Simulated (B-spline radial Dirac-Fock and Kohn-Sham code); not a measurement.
# Electron momentum distribution of Lv: Compton profiles

System: atomic livermorium, configuration [Rn] 5f14 6d10 7s1 7p5 (an excited configuration).

Input file task.json (cfg lists n, l and occupation; rrms is the nuclear radius in fm):

```json
{"items": [{
  "Z": 116,
  "q": 0,
  "cfg": [[1, 0, 2], [2, 0, 2], [2, 1, 6], [3, 0, 2], [3, 1, 6], [3, 2, 10], [4, 0, 2], [4, 1, 6], [4, 2, 10], [4, 3, 14], [5, 0, 2], [5, 1, 6], [5, 2, 10], [5, 3, 14], [6, 0, 2], [6, 1, 6], [6, 2, 10], [7, 0, 1], [7, 1, 5]],
  "A": 293,
  "rrms": 6.1226,
  "do": ["scatter"],
  "s": [0.0, 0.09, 0.11, 0.13, 0.16, 0.19, 0.23, 0.27, 0.33, 0.39, 0.47, 0.57, 0.68, 0.82, 0.99, 1.19, 1.42, 1.71, 2.06, 2.47, 2.97, 3.56, 4.28],
  "pz": [0, 0.1, 0.2, 0.3, 0.4, 0.5, 0.6, 0.8, 1.0, 1.2, 1.4, 1.6, 1.8, 2.0, 2.5, 3.0, 4.0, 5.0, 7.0, 10.0, 15.0, 20.0, 30.0, 40.0, 60.0, 100.0],
  "hv_scatter": [1000, 2000, 8047.8, 10000, 20000, 50000, 200000, 500000]
}]}
```

Command: `python xray_run.py task.json out`

Level of theory: the impulse approximation on relativistic Hartree-Fock (Dirac-Fock) wave functions, averaged over the configuration; a radial atomic solver. pz is in atomic units of momentum; subshell profiles are per electron, for a selection of subshells; open shells are spread over both j values by their weights.

| pz | J total | J 4s1/2 | J 5f7/2 | J 7p3/2 |
| --- | --- | --- | --- | --- |
| 0.4 | 12.48 | 0.0761 | 0.0842 | 0.607 |
| 0.5 | 11.78 | 0.0759 | 0.0842 | 0.464 |
| 0.6 | 11.07 | 0.0756 | 0.0842 | 0.328 |
| 0.8 | 9.906 | 0.0749 | 0.0842 | 0.137 |
| 1 | 9.103 | 0.0741 | 0.0842 | 0.0518 |
| 1.2 | 8.508 | 0.0730 | 0.0842 | 0.0243 |
| 1.4 | 7.983 | 0.0718 | 0.0842 | 0.0189 |
| 1.6 | 7.467 | 0.0704 | 0.0841 | 0.0187 |
| 1.8 | 6.955 | 0.0689 | 0.0839 | 0.0179 |
| 2 | 6.464 | 0.0672 | 0.0836 | 0.0157 |
| 2.5 | 5.446 | 0.0625 | 0.0820 | 0.00814 |
| 3 | 4.766 | 0.0572 | 0.0787 | 0.00338 |
| 4 | 3.931 | 0.0458 | 0.0660 | 0.00157 |
| 5 | 3.212 | 0.0347 | 0.0484 | 0.00136 |
| 7 | 2.085 | 0.0181 | 0.0185 | 0.000341 |
| 10 | 1.363 | 0.00907 | 0.00347 | 0.000189 |
| 15 | 0.7694 | 0.00793 | 0.00225 | 3.82e-05 |
| 20 | 0.4567 | 0.00396 | 0.00135 | 2.38e-05 |
| 30 | 0.1943 | 0.000848 | 0.000231 | 6.26e-06 |
| 40 | 0.09806 | 0.000740 | 3.62e-05 | 1.81e-06 |
| 60 | 0.03403 | 0.000157 | 1.39e-06 | 1.30e-06 |
| 100 | 0.008982 | 2.32e-05 | < 1e-6 | < 1e-6 |

Question: What is the peak value J(0), and which subshell contributes most to it?

Answer: J(0) = 13.64. The 7p3/2 subshell gives the largest part, 20 %.

Mean momentum ⟨p⟩ by subshell (a.u.): 1s1/2 195, 2s1/2 68.6, 2p1/2 87.4, 2p3/2 54.7, 3s1/2 31.3, 3p1/2 37.2, 3p3/2 27.7, 3d3/2 33.1, 3d5/2 31.1, 4s1/2 16.7, 4p1/2 18.9, 4p3/2 15.2, 4d3/2 17.2, 4d5/2 16.4, 4f5/2 18.4, 4f7/2 18.0, 5s1/2 9.09, 5p1/2 9.91, 5p3/2 8.13, 5d3/2 8.64, 5d5/2 8.23, 5f5/2 8.12, 5f7/2 7.92, 6s1/2 4.46, 6p1/2 4.68, 6p3/2 3.62, 6d3/2 3.31, 6d5/2 3.08, 7s1/2 1.66, 7p1/2 1.56, 7p3/2 0.992.

Values without a named source are computed, but for edge energies of neutral atoms, which are taken from tables.
